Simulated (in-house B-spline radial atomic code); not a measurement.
# Cf+: [Rn] 5f10 7s1

All numbers are computed (Dirac-Kohn-Sham B3LYP, spherical fractional occupations; Fermi nucleus of rms radius 5.84348 fm) with a B-spline radial code for spherical atoms, not measured.

Screening seen three ways: the hydrogenic charge with the same mean radius, Z_r = [3n² - l(l+1)]/(2<r>), the one with the same energy, Z_e = n√(-2ε), and Slater's rules. Values are occupation-weighted means over j. An effective charge above Z reflects the relativistic contraction of the inner shells.

```tsv
shell	electrons	ε (eV)	<r> (bohr)	Z_r	Z_e	Slater
1s	2	-135290	0.0124	120.94	99.72	97.70
2s	2	-25940	0.05116	117.27	87.33	93.85
2p	6	-21582	0.0484	103.31	79.66	93.85
3s	2	-6701.2	0.1336	101.05	66.58	86.75
3p	6	-5484.2	0.1382	90.47	60.23	86.75
3d	10	-4307.7	0.1278	82.14	53.38	76.85
4s	2	-1782.6	0.2887	83.13	45.79	70.25
4p	6	-1378.2	0.3111	73.93	40.26	70.25
4d	10	-942.18	0.3247	64.68	33.29	58.85
4f	14	-527.91	0.316	56.95	24.92	47.45
5s	2	-414.43	0.5908	63.47	27.60	40.35
5p	6	-283.14	0.6631	55.05	22.81	40.35
5d	10	-136.98	0.7754	44.49	15.86	26.85
6s	2	-65.235	1.309	41.25	13.14	11.75
6p	6	-33.856	1.643	32.26	9.46	11.75
5f	10	-11.223	1.202	26.21	4.54	16.85
7s	1	-9.4481	3.628	20.26	5.83	3.20
```

The least bound orbital is 7s1/2 at -9.448 eV, and it is also the most diffuse (<r> = 3.628 bohr).

Spin-orbit splittings of the orbital energies (j = l + 1/2 above j = l - 1/2 when positive): 2p 5267 eV, 3p 1236 eV, 3d 240.8 eV, 4p 333.2 eV, 4d 59.89 eV, 4f 16.38 eV, 5p 84.69 eV, 5d 12.67 eV, 6p 13.29 eV, 5f 1.638 eV.

For the 1s electron the small component carries 14.8 % of the norm, the zero-frequency Breit interaction raises the level by 639.6 eV, self-energy by 455.6 eV, and vacuum polarisation lowers it by 125.3 eV.

Caution: exact exchange at fractional occupations of open shells leaves self-interaction of up to several eV.

Run time: the run behind this took 6.8 s on one thread (processor not recorded).
